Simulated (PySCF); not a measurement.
CF$_{2}$I (SMILES F[C](F)I), doublet (typed; the unrestricted solution is spin-contaminated), at a GFN2-xTB geometry (core potentials on I), with bond 1-2 at 2.0 times its length.

Input for PySCF:
```python
from pyscf import gto, scf, dft

mol = gto.Mole()
mol.atom = '''
    F    -2.609783   -2.114670   -0.464486
    C    -1.271159    0.029734    0.322258
    F    -1.897433    1.116629   -0.100563
    I     0.795624   -0.015959   -0.007329
'''
mol.basis = 'def2-svp'
mol.ecp = {'I': 'def2-svp'}
mol.charge = 0
mol.spin = 1
mol.verbose = 4
mol.build()

mf = dft.UKS(mol)
mf.xc = 'b3lyp'
mf.kernel()
mf.analyze()
```

### Question
What dipole moment does B3LYP/def2-SVP in PySCF give?

### Answer
3.79 D

### Question
What is the computed nuclear repulsion energy (B3LYP/def2-SVP)?

### Answer
153.4801 Eh

### Question
Predict the total energy from B3LYP/def2-SVP.

### Answer
-535.173316 Ha

These values belong to the state on which the SCF converged, which isn't shown to be the lowest.
